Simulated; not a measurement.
The numbers below are computed, except where a source is named.
Q: All-electron atom: the francium ion Fr39+ in [Kr] 4d10 4f2 (the NIST ground configuration). Code: a radial shooting solver on a logarithmic mesh with Libxc functionals. Model: non-relativistic Kohn-Sham, LDA (Slater exchange, Perdew-Wang correlation), spin-unpolarised, spherical densities, point nucleus; relativity is left out, which matters for an element this heavy. Some entries of the table are withheld. Estimate them.

orbital  occ.  eigenvalue (eV)  <r^2> (bohr^2)
1s          2        -90930.79       0.0004043
2s          2        -16878.96        0.006238
2p          6        -16352.12        0.004586
3s          2        -5322.735         0.03738
3p          6        -5072.234             (1)
3d         10        -4604.999         0.02597
4s          2              (2)          0.1519
4p          6              (3)             (4)
4d         10        -1967.018          0.1435
4f          2              (5)          0.1212

A: 
(1) 3p <r^2> (bohr^2): 0.03416
(2) 4s eigenvalue (eV): -2287.934
(3) 4p eigenvalue (eV): -2174.208
(4) 4p <r^2> (bohr^2): 0.1503
(5) 4f eigenvalue (eV): -1700.359

Timing: the run behind this took 0.12 s of wall time on one thread (processor not recorded).
